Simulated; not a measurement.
The numbers below are computed, except where a source is named.
Task: Bh I, configuration [Rn] 5f14 6d5 7s1 7p1 (not the ground configuration). Level of theory: Dirac Kohn-Sham, PBE, spin-unpolarised, spherical densities, point nucleus; open shells fill j = l - 1/2 first (a radial shooting solver on a logarithmic mesh with Libxc functionals).

Spin-orbit splittings of the eigenvalues, e(l+1/2) - e(l-1/2), with zeta = 2 splitting/(2l+1) and mean radii in bohr:

| shell | occ. | splitting (eV) | zeta (eV) | <r> j=l-1/2 | <r> j=l+1/2 |
|---|---|---|---|---|---|
| 2p | 6 | 8421 | 5614 | 0.03450 | 0.04706 |
| 3p | 6 | 2016 | 1344 | 0.1074 | 0.1297 |
| 3d | 10 | 362.1 | 144.9 | 0.1109 | 0.1171 |
| 4p | 6 | ? | ? | 0.2445 | 0.2860 |
| 4d | 10 | 94.82 | 37.93 | 0.2781 | 0.2894 |
| 4f | 14 | 27.33 | 7.809 | 0.2696 | 0.2749 |
| 5p | 6 | 154.8 | 103.2 | 0.5077 | 0.5921 |
| 5d | 10 | 22.32 | 8.927 | 0.6346 | 0.6614 |
| 5f | 14 | 4.076 | 1.165 | 0.8225 | 0.8449 |
| 6p | 6 | 27.66 | 18.44 | 1.148 | 1.406 |
| 6d | 5 | 1.636 | 0.6545 | 2.093 | 2.301 |
| 7p | 1 | 1.551 | 1.034 | 3.832 | 5.260 |

Estimate the 4p splitting.

Result: 563.5 eV (zeta = 375.7 eV).

Timing: the run behind this took 0.35 s (wall time) on one thread (processor not recorded).
